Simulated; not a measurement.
Task: Ds I, configuration [Rn] 5f14 6d9 7d1 (a chosen configuration; the ground configuration is not known). All-electron calculation, Dirac Kohn-Sham, PBEsol, spin-unpolarised, spherical densities, finite nucleus; open shells fill j = l - 1/2 first; Fermi nuclear charge, rms radius 6.05 fm (estimated from 0.836 A^(1/3) + 0.57 fm). Program: a radial shooting solver on a logarithmic mesh with Libxc functionals. Some entries of the table are withheld. Estimate them.

| orbital | occ. | eigenvalue (eV) | r(max) (bohr) |
|---|---|---|---|
| 1s1/2 | 2 | -182141.2 | 0.005547 |
| 2s1/2 | 2 | -36673.60 | 0.03589 |
| 2p1/2 | 2 | -35719.24 | 0.02368 |
| 2p3/2 | 4 | -25940.00 | 0.03534 |
| 3s1/2 | 2 | -9770.322 | 0.1031 |
| 3p1/2 | 2 | -9301.220 | (1) |
| 3p3/2 | 4 | -6947.546 | (2) |
| 3d3/2 | 4 | -6206.112 | 0.08816 |
| 3d5/2 | 6 | -5794.341 | 0.09375 |
| 4s1/2 | 2 | -2757.061 | 0.2283 |
| 4p1/2 | 2 | -2528.210 | 0.2225 |
| 4p3/2 | 4 | -1862.840 | 0.2641 |
| 4d3/2 | 4 | -1504.548 | 0.2501 |
| 4d5/2 | 6 | -1394.933 | 0.2609 |
| 4f5/2 | 6 | -923.9894 | 0.2138 |
| 4f7/2 | 8 | -891.9943 | 0.2184 |
| 5s1/2 | 2 | -699.4636 | 0.4560 |
| 5p1/2 | 2 | -598.1917 | 0.4607 |
| 5p3/2 | 4 | -410.5264 | 0.5397 |
| 5d3/2 | 4 | -262.5531 | 0.5597 |
| 5d5/2 | 6 | -235.7026 | 0.5825 |
| 6s1/2 | 2 | -122.4952 | (3) |
| 6p1/2 | 2 | -87.3092 | 0.9643 |
| 5f5/2 | 6 | -63.2264 | (4) |
| 5f7/2 | 8 | -57.8675 | (5) |
| 6p3/2 | 4 | -50.8161 | 1.165 |
| 7s1/2 | 0 | -12.7837 | 2.187 |
| 6d3/2 | 4 | -12.6449 | 1.441 |
| 6d5/2 | 5 | -10.1198 | 1.537 |
| 7p1/2 | 0 | -6.2588 | 2.607 |
| 7p3/2 | 0 | -3.5263 | 3.418 |
| 7d3/2 | 1 | -0.7126 | 9.552 |
| 7d5/2 | 0 | -0.6885 | 9.806 |

Result: 
(1) 3p1/2 r(max) (bohr): 0.09385
(2) 3p3/2 r(max) (bohr): 0.1165
(3) 6s1/2 r(max) (bohr): 0.9143
(4) 5f5/2 r(max) (bohr): 0.6349
(5) 5f7/2 r(max) (bohr): 0.6480

Time and hardware: the run behind this took 0.25 s of wall time on one thread (processor not recorded).
